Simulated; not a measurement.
Reactions of CH6BFSn, SMILES `B[CH2][SnH2][F]`.

Computed with an electronic-structure code on PBE0-D4/def2-TZVP structures; ΔE is electronic, products minus reactants. CBS: MP2 limit from def2 TZ/QZ plus the TZ coupled-cluster correction, frozen cores. This one scheme is used for every species. def2 core potentials past Kr. For Sn outer-core shells are correlated without core-valence functions, which leaves a few kJ/mol of doubt a bond. One conformer a species, not always the lowest.

```tsv
reaction	CCSD(T)/CBS(def2) (kJ/mol)
`B[CH2][SnH2][F]` + H–F → `[F][SnH2][F]` + `BC`	-37
`B[CH2][SnH2][F]` + `C=C(O)[SiH3]` → `BOC(=C)[SiH3]` + `[CH3][SnH2][F]`	-112
`B[CH2][SnH2][F]` + `C=C(N)S` → `C=[C](N)[SnH2][F]` + `BCS`	48
`B[CH2][SnH2][F]` + `O[SiH](O)F` → `BO[SiH](O)F` + `[CH3][SnH2][F]`	?
`B[CH2][SnH2][F]` + `N=C([SiH3])S` → `BSC(=N)[SiH3]` + `[CH3][SnH2][F]`	?
`B[CH2][SnH2][F]` + `CO[Si](O)(F)F` → `B[Si](O)(F)OC` + `F[CH2][SnH2][F]`	341
`B[CH2][SnH2][F]` + `OC(F)(F)F` → `[F][SnH2][O]C(F)(F)F` + `BC`	-23
```

Task: Fill in the missing values. (An estimate is asked.)

Result: Computed: `B[CH2][SnH2][F]` + `O[SiH](O)F` → `BO[SiH](O)F` + `[CH3][SnH2][F]`: -99.6 kJ/mol; `B[CH2][SnH2][F]` + `N=C([SiH3])S` → `BSC(=N)[SiH3]` + `[CH3][SnH2][F]`: -68.4 kJ/mol.

Largest T1 diagnostic: 0.015, for `BSC(=N)[SiH3]`.

Wall times of runs on species here: PBE0-D4/def2-TZVP vibrational analysis (13 runs), 1.2 s to 2.1 min each. They ran on 2 to 4 threads of various AMD EPYC and Arm Neoverse processors (where recorded). Some shared hosts; development build.
